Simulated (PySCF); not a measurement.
iridium atom (Ir), quartet (core potentials on Ir).

PySCF was given this input:
```python
from pyscf import gto, scf, dft

mol = gto.M(
    atom='''
Ir    0.00000000    0.00000000    0.00000000
''',
    basis='def2-tzvp',
    ecp={'Ir': 'def2-tzvp'},
    spin=3,
    verbose=3,
)

mf = dft.UKS(mol)
mf.xc = 'wb97x_v'
mf.grids.atom_grid = (99, 590)
mf.grids.prune = None
mf.kernel()
```

Task: What is the computed <S^2> (WB97X-V/def2-TZVP)?

Result: 3.751

Task: Give the number of basis functions at the level WB97X-V/def2-TZVP.

Result: 40

Task: Give the HOMO energy at the level WB97X-V/def2-TZVP.

Result: -8.29 eV

The SCF converged on a 5d8 6s1 quartet, while the real atom's ground state is 5d7 6s2. The HOMO energy belongs to the 5d8 6s1 state.
